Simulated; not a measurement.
Consider the formal exchange of groups at the Se–Sn bond: `[SH][SnH2][SeH]` + `C=CCl` → `C=C(Cl)[SeH]` + `[SH][SnH3]`.

Isolated molecules relaxed with PBE0-D4/def2-TZVP; ΔE leaves out vibrations. CBS: MP2 limit from def2 TZ/QZ plus the TZ coupled-cluster correction, frozen cores. This one scheme is used for every species. DFT in def2-TZVPP. Elements past krypton have def2 core potentials. For Se, Sn outer-core shells are correlated without core-valence functions, which leaves a few kJ/mol of doubt a bond. Scalar relativity is left out up to krypton. Each species was taken in one conformer, which may not be the lowest.

CCSD(T)/CBS gives +1.37 eV.

(1) Another level gave +1.33 eV. Which?
A. BLYP-D4/def2-TZVPP
B. HF/def2-TZVPP
C. revPBE-D4/def2-TZVPP
D. B2PLYP/def2-TZVPP

(2) What do rigid-rotor, harmonic-oscillator terms from PBE0-D4/def2-TZVP frequencies (298.15 K, 1 bar) make of the CCSD(T)/CBS value? (An estimate is asked.)

Largest T1 diagnostic among the species: 0.012.

## Answers

(1) D. B2PLYP 1.33, revPBE-D4 1.23, HF/def2-TZVPP 1.48, BLYP-D4 1.28 eV.

(2) The program gave: ΔZPE = -0.09 eV, ΔH = +1.27 eV, ΔS = -17 J/(mol·K), ΔG = +1.32 eV. Modes under 50 cm⁻¹ make the entropy rough.

From PBE to PBE0 (25 % exact exchange), in def2-TZVPP and without D4, ΔE moves by +0.05 eV. In def2-TZVPP, CCSD(T) changes the Hartree–Fock value by −0.22 eV (the triples alone add −0.03 eV) and MP2 changes it by −0.22 eV.

CCSD(T)/CBS has its own doubt, a few kJ/mol and more with outer-core shells, so smaller differences from it don't rank the levels.

Wall-clock times of runs on species here (6 to 7 atoms): revPBE-D4/def2-TZVPP single point (4 runs), 0.45 to 2.8 s each; PBE-D4/def2-TZVPP single point (4 runs), 0.55 to 3.4 s each; PBE0-D4/def2-TZVP relaxation (4 runs), 4.2 s to 1.7 min each; PBE0-D4/def2-TZVP vibrational analysis (4 runs), 15 s to 2.5 min each. They ran on 2 to 4 threads of Arm Neoverse V1 or Intel Xeon Platinum 8488C (where recorded). Some hosts were shared, so the times are rough. The program was a development build.
